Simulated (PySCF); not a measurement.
Two species compared at the same levels of theory.

First species: CH7NSi.
Atom-mapped SMILES: `[CH3:1][NH:2][SiH3:3]` (hydrogens: H4, H5, H6 on C1; H7 on N2; H8, H9, H10 on Si3)

Second species: C5H13BGeO2.
Structure used (PBE0-D3(BJ)/def2-SVP), in Å, numbered top down from 1:
```
atom  x, y, z in Å
O1     1.739   -0.010   -1.968
B2     2.293   -0.089   -0.722
O3     3.629   -0.234   -0.507
Ge4    0.989    0.018    0.890
C5    -0.219    1.565    0.695
C6    -1.231    1.308   -0.423
C7    -2.074    0.046   -0.232
C8    -1.299   -1.271   -0.300
C9    -0.301   -1.473    0.842
H10    2.363   -0.063   -2.702
H11    4.171   -0.274   -1.305
H12    1.728    0.064    2.247
H13    0.354    2.486    0.505
H14   -0.742    1.709    1.657
H15   -0.699    1.233   -1.389
H16   -1.907    2.176   -0.516
H17   -2.604    0.106    0.737
H18   -2.861    0.030   -1.005
H19   -0.766   -1.316   -1.267
H20   -2.020   -2.106   -0.312
H21   -0.829   -1.495    1.812
H22    0.220   -2.438    0.744
```

Levels: PBE0/def2-SVPD for HOMO energy, LUMO energy, HOMO–LUMO gap and static isotropic polarisability; TDDFT PBE0/def2-SVPD for lowest singlet excitation; TDA PBE0/def2-SVPD for lowest triplet excitation (Tamm–Dancoff); ΔSCF PBE0/def2-SVPD for vertical ionisation energy. Geometries: PBE0-D3(BJ)/def2-SVP. Each species is one conformer at its optimised geometry, gas phase, non-relativistic unless stated. Electronic properties by PySCF.

**Question.** Which of the two has the higher S1 energy, and by how much?

**Answer.** The second: 6.06 eV against 5.70 eV, a difference of 0.36 eV.

**Question.** Which of the two has the higher LUMO energy, and by how much?

**Answer.** The first: 0.35 eV against -0.39 eV, a difference of 0.74 eV.

**Question.** Which of the two has the higher HOMO energy, and by how much?

**Answer.** The first: -6.77 eV against -7.19 eV, a difference of 0.42 eV.

**Question.** Which has the higher HOMO–LUMO gap?

**Answer.** The first: 7.12 eV against 6.80 eV, a difference of 0.32 eV.

**Question.** Which has the higher static isotropic polarisability?

**Answer.** The second: 110.9 au against 50.9 au, a difference of 60.0 au.

**Question.** Which has the higher T1 energy?

**Answer.** The first: 5.42 eV against 5.33 eV, a difference of 0.09 eV.

On the first: The vertical singlet–triplet gap S1 − T1 is 0.28 eV (TDDFT singlet less Tamm–Dancoff triplet; S1: HOMO→LUMO, weight 0.98; T1: HOMO→LUMO, weight 0.93). The 10 singlets span 5.70 to 8.71 eV, and their oscillator strengths add up to 0.26.

On the second: In wavenumbers S1 is 48900 cm⁻¹ (1 eV = 8065.54 cm⁻¹). The principal polarisabilities are 102.2, 106.3 and 124.2 au; their mean is the isotropic value. Relativistic effects, spin–orbit coupling among them, are left out although an element past zinc is present.

Run times: of two timed runs behind this (TDDFT PBE0/def2-SVPD; inputs of 10 to 22 atoms), the shorter needed 18 s of wall time and the longer 7.8 min, on one thread of Arm Neoverse N1 or Arm Neoverse V1. The hosts were shared with other jobs, which can slow a run.
